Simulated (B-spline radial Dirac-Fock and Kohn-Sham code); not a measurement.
# How the binding energies of Po²⁺ add up

System: the Po²⁺ ion in the configuration [Xe] 4f14 5d10 6s1 6p3 (an excited configuration); nuclear rms radius 5.5628 fm (A = 209).

Input of the calculation (task.json; shells as n, l, electrons):

```json
{"items": [{
  "Z": 84,
  "q": 2,
  "cfg": [[1, 0, 2], [2, 0, 2], [2, 1, 6], [3, 0, 2], [3, 1, 6], [3, 2, 10], [4, 0, 2], [4, 1, 6], [4, 2, 10], [4, 3, 14], [5, 0, 2], [5, 1, 6], [5, 2, 10], [6, 0, 1], [6, 1, 3]],
  "A": 209,
  "rrms": 5.5628,
  "do": ["binding"]
}]}
```

Run with: `python xray_run.py task.json out`

Calculated with a radial atomic solver, using ΔSCF Dirac-Fock with Breit, self-energy and vacuum polarisation, finite nucleus, configuration average. Electron correlation is not included. Energies are counted from the vacuum level. Subshells whose hole state is unreliable or did not converge are left out.

All terms are in eV, carry their sign (relaxation lowers the binding energy) and add up to the binding energy; ⟨r⟩ is the mean radius of the orbital in the initial state.

```tsv
subshell	−ε (Koopmans)	relaxation	Breit	QED	binding energy	⟨r⟩ (bohr)
K	93757.3	-96.82	-350.60	-185.84	93124.1	0.016
L1	17092.0	-57.97	-41.43	-29.05	16963.5	0.065
L2	16400.2	-63.18	-68.59	-1.14	16267.3	0.053
L3	13940.2	-58.60	-39.01	-3.39	13839.2	0.062
M1	4237.6	-32.43	-7.80	-6.81	4190.6	0.168
M2	3926.4	-33.78	-13.34	-0.45	3878.9	0.159
M3	3367.0	-31.24	-6.99	-0.88	3327.9	0.175
M4	2864.5	-34.57	-5.81	0.50	2824.6	0.152
M5	2747.4	-33.71	-3.74	0.20	2710.1	0.157
N1	1041.7	-14.05	-1.63	-1.73	1024.3	0.370
N2	904.9	-14.06	-2.89	-0.08	887.8	0.371
N3	764.3	-12.61	-1.27	-0.19	750.2	0.404
N4	541.9	-12.62	-0.81	0.14	528.6	0.407
N5	515.4	-12.19	-0.35	0.07	502.9	0.418
N6	224.6	-12.38	0.16	0.11	212.4	0.425
N7	218.4	-12.15	0.35	0.09	206.7	0.431
O3	139.1	-3.43	-0.15	-0.02	135.5	0.949
O4	64.83	-2.64	-0.02	0.03	62.20	1.136
O5	61.12	-2.47	0.04	0.02	58.71	1.174
P1	40.56	-0.53	-0.03	-0.06	39.93	1.998
P2,3	25.45	-0.32	-0.03	0.00	25.10	2.564
```

For the deepest level, K (1s), the Breit terms make up -0.376 % of the binding energy, QED -0.200 % and orbital relaxation -0.104 %.
